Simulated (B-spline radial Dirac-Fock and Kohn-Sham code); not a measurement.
**Binding energies of Np²⁷⁺ at several levels of theory**

System: the Np²⁷⁺ ion, [Kr] 4d10 4f14 5s2 5p4.

The density-functional columns are spherical, spin-unpolarised Dirac-Kohn-Sham results without Breit or QED terms: −ε is minus the orbital energy of the initial state and ΔSCF the difference of two total energies. The reference in the last column comes from Dirac-Fock ΔSCF + Breit + QED. All numbers are from a radial atomic solver, in eV; a selection of levels is shown. The Kohn-Sham columns are given as differences from the reference. For the 1s level of heavy atoms much of the gap between ΔSCF and the reference is the Breit and QED part, -764.7 eV here; for other levels the error of the functional can be larger.

```
level  LDA −ε − DF  LDA ΔSCF − DF  Dirac-Fock
   1s        -36.7         +762.2    119415.5
   2s       -198.1          -32.6     23177.2
2p1/2       -122.7          +90.6     22346.7
2p3/2       -165.9           +1.5     18353.7
   3s       -129.1          -69.8      6475.0
3p1/2       -103.7          -40.3      6100.3
3p3/2       -105.5          -49.7      5167.2
3d3/2        -80.4          -15.2      4580.7
3d5/2        -83.5          -20.9      4394.7
   4s        -78.1          -46.2      2210.5
4p1/2        -66.7          -34.6      2039.7
4d3/2        -49.8          -19.8      1517.4
4d5/2        -49.8          -20.4      1471.0
4f5/2        -30.4           +0.2      1114.5
4f7/2        -30.9           -0.6      1102.6
   5s        -17.6           +0.9       974.6
   5p        -13.1           +4.1       853.1
```

Values without a named source are computed, but for edge energies of neutral atoms, which are taken from tables.
